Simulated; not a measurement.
Values are calculated unless marked as measured or tabulated.
I2+, 51 electrons, occupied as [Kr] 4d10 5s2 5p3.

Code: a radial shooting solver on a logarithmic mesh with Libxc functionals. Model: scalar-relativistic Kohn-Sham, HCTH/407, spin-unpolarised, spherical densities, point nucleus.

Energy parts (hartree):
part                        energy
total                  -7119.68110
kinetic                 7472.55646
electron-nucleus      -17187.61032
Hartree                 2780.39123
exchange-correlation    -185.01847

Orbitals (lengths in bohr, moments of r in powers of bohr):
orbital,occ.,eigenvalue (hartree),<1/r>,<r>
1s,2,-1212.604,56.81,0.02724
2s,2,-188.2591,13.02,0.1172
2p,6,-169.1489,12.46,0.1025
3s,2,-38.66488,4.671,0.3139
3p,6,-32.46458,4.442,0.3118
3d,10,-23.17546,4.207,0.2881
4s,2,-7.43519,1.889,0.7389
4p,6,-5.48712,1.731,0.7899
4d,10,-2.63877,1.451,0.9136
5s,2,-1.33316,0.6981,1.867
5p,3,-0.90706,0.5854,2.199

The highest occupied level is 5p at -24.682 eV. The density falls to 0.001 e/bohr^3 at r = 3.91 bohr.

The calculation behind this took 0.12 s of wall time on one thread (processor not recorded).
